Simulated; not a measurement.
Results at the PBE0-D4/def2-TZVP geometry: ideal-gas entropy at 298 K and 1 bar (rigid rotor, harmonic PBE0-D4/def2-TZVP) 347 J/(mol·K); HOMO–LUMO gap (B3LYP/def2-TZVPP) 5.51 eV; HOMO–LUMO gap (ωB97M-V/def2-TZVPP) 10.76 eV.

Each molecule was computed in one conformer, which needn't be the lowest.

(1) Which molecule gave them?
A. `C[N]=[V]([F])([Cl])[O]C`
B. `[NH2][V](=[O])([Cl])[Cl]`
C. `[CH3][V](=[O])([Cl])[Cl]`
D. `[CH3][V]([NH2])(=[O])[F]`

Answers

(1) D. The others give `C[N]=[V]([F])([Cl])[O]C`: 432, 5.13, 10.09; `[CH3][V](=[O])([Cl])[Cl]`: 362, 5.04, 10.12; `[NH2][V](=[O])([Cl])[Cl]`: 351, 4.77, 9.63.

B3LYP here is the variant with VWN-RPA as its local correlation; programs differ in this.

Wall-clock times of runs on species here: PBE0-D4/def2-TZVP vibrational analysis (4 runs), 82 s to 2.7 min each. They ran on 2 to 4 threads of Arm Neoverse V1 (where recorded), plus one NVIDIA H100 GPU for one of the runs. Some shared hosts and GPUs; development build.
